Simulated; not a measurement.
Results of a calculation; reference values are marked as such.
All-electron atom: the mendelevium ion Md2+ in [Rn] 5f12 7s1 (not the ground configuration). Level of theory: scalar-relativistic Kohn-Sham, PBE, spin-unpolarised, spherical densities, point nucleus (a radial shooting solver on a logarithmic mesh with Libxc functionals).

Unscreened Slater integrals over Kohn-Sham orbitals (eV).

F0(7s,7s): 8.0036
F0(7s,5f): 10.102
G3(7s,5f): 0.56805
F0(7s,6p): 9.6882
G1(7s,6p): 1.1245
F0(7s,6s): 9.9583
G0(7s,6s): 0.42113
F0(5f,5f): 23.925
F2(5f,5f): 11.838
F4(5f,5f): 7.7279
F6(5f,5f): 5.6757
F0(5f,6p): 18.268
F2(5f,6p): 7.8074
G2(5f,6p): 4.8594
G4(5f,6p): 3.6135
F0(5f,6s): 21.486
G3(5f,6s): 6.4989
F0(6p,6p): 15.945
F2(6p,6p): 8.7141
F0(6p,6s): 17.586
G1(6p,6s): 10.612
F0(6s,6s): 20.148

Derived for the open shells (J is the average intra-shell exchange parameter used in DFT+U). 5f: F4/F2 = 0.653, F6/F2 = 0.479, J = (286 F2 + 195 F4 + 250 F6)/6435 = 0.9808 eV.

Run time: the calculation behind this took 0.22 s of wall time on one thread (processor not recorded).
